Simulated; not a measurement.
Results of a calculation; reference values are marked as such.
The nuclear charge of the bismuth ion Bi2+ is varied continuously with 81 electrons held in [Hg] 6p1. Code: a radial shooting solver on a logarithmic mesh with Libxc functionals. Model: scalar-relativistic Kohn-Sham, SCAN, spin-polarised, spherical densities, finite nucleus; open shells are filled with parallel spins first (spin-orbit coupling, left out, can overturn this in heavy ions); meta-GGA in the generalised Kohn-Sham scheme; Fermi nuclear charge, rms radius 5.5211 fm. By the Hellmann-Feynman theorem dE/dZ = E(electron-nucleus)/Z, the electronic potential at the nucleus (averaged over a nucleus of fixed radius). The scalar-relativistic energy here is not variational (the density holds large components alone), so the two differ by a part that grows with Z.

| Z | E (hartree) | E(electron-nucleus)/Z (hartree) | HOMO | e(HOMO) (eV) | <r> HOMO (bohr) |
|---|---|---|---|---|---|
| 82.5 | -21201.2868 | -641.372 | 6p | -14.866 | 2.765 |
| 83 | -21526.7185 | -647.492 | 6p | -19.759 | 2.602 |
| 83.5 | -21855.2938 | -653.636 | 6p | -25.007 | 2.468 |
| 84 | -22187.0270 | -659.806 | 6p | -30.588 | 2.355 |

The central difference of E at Z = 83 is -654.007 hartree, to compare with the third column; the second derivative is -12.6 hartree.

Time and hardware: 4 timed runs behind this needed 0.36 s of wall time each, on one thread (processor not recorded).
